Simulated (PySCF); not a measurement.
The aim was a calculation of HCdFS (SMILES [F][Cd][SH]), singlet, geometry from GFN2-xTB (such geometries of metal compounds can be far from the true shape) (core potentials on Cd) with B3LYP/def2-SVP, IEF-PCM(water) (PySCF).

Input for PySCF:
```python
from pyscf import gto, scf, dft, solvent

mol = gto.Mole()
mol.atom = '''
    Cd    0.27237785   -0.13884116    0.38956985
    F    -0.36381088   -1.97634073    0.10467599
    S    -0.61002898    1.37195062   -1.17925333
    H    -0.03937530    2.50023252   -0.77338336
'''
mol.basis = 'def2-svp'
mol.ecp = {'Cd': 'def2-svp'}
mol.verbose = 4
mol.build()

mf = dft.RKS(mol)
mf.xc = 'b3lyp'
mf.PCM()
mf.kernel()
```

The log (banner, timings and long lists left out):

```
PySCF version 2.14.0

[INPUT] verbose = 4
[INPUT] num. atoms = 4
[INPUT] num. electrons = 46
[INPUT] charge = 0
[INPUT] spin (= nelec alpha-beta = 2S) = 0
[INPUT] symmetry False subgroup None
[INPUT] Mole.unit = angstrom
[INPUT] Symbol           X                Y                Z      unit          X                Y                Z       unit  Magmom
[INPUT]  1 Cd     0.272377850000  -0.138841160000   0.389569850000 AA    0.514719538898  -0.262371767217   0.736180322888 Bohr   0.0
[INPUT]  2 F     -0.363810880000  -1.976340730000   0.104675990000 AA   -0.687502924337  -3.734742708523   0.197808952918 Bohr   0.0
[INPUT]  3 S     -0.610028980000   1.371950620000  -1.179253330000 AA   -1.152787700248   2.592610928227  -2.228465825181 Bohr   0.0
[INPUT]  4 H     -0.039375300000   2.500232520000  -0.773383360000 AA   -0.074408533073   4.724754710531  -1.461482739696 Bohr   0.0

nuclear repulsion = 152.79228199295
number of shells = 28
number of NR pGTOs = 124
number of NR cGTOs = 68
basis = def2-svp
ecp = {'Cd': 'def2-svp'}

******** <class 'pyscf.dft.rks.RKS'> ********
method = RKS
initial guess = minao
damping factor = 0
level_shift factor = 0
DIIS = <class 'pyscf.scf.diis.CDIIS'>
diis_start_cycle = 1
diis_space = 8
diis_damp = 0
SCF conv_tol = 1e-09
SCF conv_tol_grad = None
SCF max_cycles = 50
direct_scf = True
direct_scf_tol = 1e-13
XC library pyscf.dft.libxc version 7.1.2
    S. Lehtola, C. Steigemann, M. J. T. Oliveira, and M. A. L. Marques,  SoftwareX 7, 1–5 (2018)
XC functionals = b3lyp
    P. J. Stephens, F. J. Devlin, C. F. Chabalowski, and M. J. Frisch,  J. Phys. Chem. 98, 11623 (1994)
radial grids:
    Treutler-Ahlrichs [JCP 102, 346 (1995); DOI:10.1063/1.469408] (M4) radial grids

becke partition: Becke, JCP 88, 2547 (1988); DOI:10.1063/1.454033
pruning grids: <function nwchem_prune>
grids dens level: 3
symmetrized grids: False
atomic radii adjust function: <function treutler_atomic_radii_adjust>
small_rho_cutoff = 0
Set gradient conv threshold to 3.16228e-05
Initial guess from minao.
tot grids = 65344
init E= -652.198127974221

WARN: HOMO -0.637771779709359 == LUMO -0.637483553001614

cycle= 1 E= -664.468572603643  delta_E= -12.3  |g|= 2.17  |ddm|= 4.83
  HOMO = 0.117134128795856  LUMO = 0.134878625244943  gap/eV = 0.48285
cycle= 2 E= -634.463104214999  delta_E=   30  |g|=  9.9  |ddm|= 13.8
  HOMO = -0.179676974047661  LUMO = -0.088568750027715  gap/eV = 2.47918
cycle= 3 E= -665.825514042382  delta_E= -31.4  |g|= 1.25  |ddm|= 12.7
  HOMO = -0.229570237961674  LUMO = -0.104057214587421  gap/eV = 3.41538
cycle= 4 E= -666.179796214675  delta_E= -0.354  |g|= 0.498  |ddm|= 1.42
  HOMO = -0.250330660724474  LUMO = -0.128985941251678  gap/eV = 3.30196
cycle= 5 E= -666.201509048974  delta_E= -0.0217  |g|= 0.417  |ddm|= 0.75
  HOMO = -0.261609436596417  LUMO = -0.136793009300838  gap/eV = 3.39643
cycle= 6 E= -666.234076854425  delta_E= -0.0326  |g|= 0.117  |ddm|= 0.432
  HOMO = -0.248686990561242  LUMO = -0.136641172033144  gap/eV = 3.04892
cycle= 7 E= -666.236012184439  delta_E= -0.00194  |g|= 0.0592  |ddm|= 0.202
  HOMO = -0.257924878248835  LUMO = -0.133914260186508  gap/eV = 3.37450
cycle= 8 E= -666.237336336092  delta_E= -0.00132  |g|= 0.00344  |ddm|= 0.0987
  HOMO = -0.257371065819775  LUMO = -0.133627251091696  gap/eV = 3.36724
cycle= 9 E= -666.237338640919  delta_E= -2.3e-06  |g|= 0.002  |ddm|= 0.00747
  HOMO = -0.257686012535088  LUMO = -0.133565227681053  gap/eV = 3.37750
cycle= 10 E= -666.237340230913  delta_E= -1.59e-06  |g|= 0.000223  |ddm|= 0.00333
  HOMO = -0.257684857248859  LUMO = -0.133565727701068  gap/eV = 3.37745
cycle= 11 E= -666.237340242488  delta_E= -1.16e-08  |g|= 6.42e-05  |ddm|= 0.000307
  HOMO = -0.25768959774687  LUMO = -0.13356567631876  gap/eV = 3.37758
cycle= 12 E= -666.237340243795  delta_E= -1.31e-09  |g|= 1.29e-05  |ddm|= 0.000104
  HOMO = -0.257690035475675  LUMO = -0.133566856995706  gap/eV = 3.37756
cycle= 13 E= -666.237340243851  delta_E= -5.57e-11  |g|= 2.73e-06  |ddm|= 2.45e-05
  HOMO = -0.257690686446909  LUMO = -0.133566273428293  gap/eV = 3.37760
Extra cycle  E= -666.23734024385  delta_E= 4.55e-13  |g|= 4.15e-06  |ddm|= 1.09e-05
converged SCF energy = -666.23734024385
```

Why isn't this the intended calculation, and what should change?

mf.PCM() returns a new object, which wasn't kept. The run ends without an error, but with the wrong result: -666.23734 Eh against -666.27228 Eh for the correct input (21.92 kcal/mol). Mend: mf = mf.PCM().
```diff
 mf.xc = 'b3lyp'
-mf.PCM()
+mf = mf.PCM()
+mf.with_solvent.method = 'IEF-PCM'
+mf.with_solvent.eps = 78.3553
 mf.kernel()
```
